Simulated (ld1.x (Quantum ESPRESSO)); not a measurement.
**Building the RRKJ potential for Ce (PBE, scalar-relativistic).**

```
Element                 : cerium (Ce)
Generator               : ld1.x (Quantum ESPRESSO) 7.5
Type                    : norm-conserving RRKJ (Kleinman–Bylander form)
Functional              : PBE
Relativity              : scalar-relativistic
Frozen core             : [Kr] 4d10 5s2
Valence charge          : 10
Reference configuration : 4f1 5p6 5d1 6s1 6p0 (charge +1)
Partial waves           : 6s (bound): rc 3.35 bohr; 5p (bound): rc 1.60 bohr; 4f (bound): rc 1.60 bohr; 5d (bound): rc 3.15 bohr
Local potential         : the d channel
Core correction         : a·sin(br)/r model core inside 1.35 bohr
rho0                    : 0.01
```

All-electron outer shells of the reference configuration (PBE, scalar-relativistic, ld1.x):

```json
{"shell": "4d", "level (eV)": "-116.41", "outermost node (bohr)": "0.31", "outermost maximum (bohr)": "0.66"}
{"shell": "5s", "level (eV)": "-46.49", "outermost node (bohr)": "0.75", "outermost maximum (bohr)": "1.37"}
{"shell": "5p", "level (eV)": "-29.11", "outermost node (bohr)": "0.81", "outermost maximum (bohr)": "1.55"}
{"shell": "4f", "level (eV)": "-11.28", "outermost node (bohr)": "–", "outermost maximum (bohr)": "0.71"}
{"shell": "5d", "level (eV)": "-8.56", "outermost node (bohr)": "0.92", "outermost maximum (bohr)": "2.12"}
{"shell": "6s", "level (eV)": "-8.49", "outermost node (bohr)": "1.81", "outermost maximum (bohr)": "3.54"}
{"shell": "6p", "level (eV)": "-5.46", "outermost node (bohr)": "2.12", "outermost maximum (bohr)": "4.38"}
```

**Question.** Is a potential produced?

**Answer.** No. ld1.x (Quantum ESPRESSO) 7.5 stopped with "compute_chi: n is too large": the Bessel-function wave could not be built (negative determinant in compute_phi), and the routine for χ then failed on it.

Timing: the run behind this lasted 0.15 s of wall time on one thread (processor not recorded).
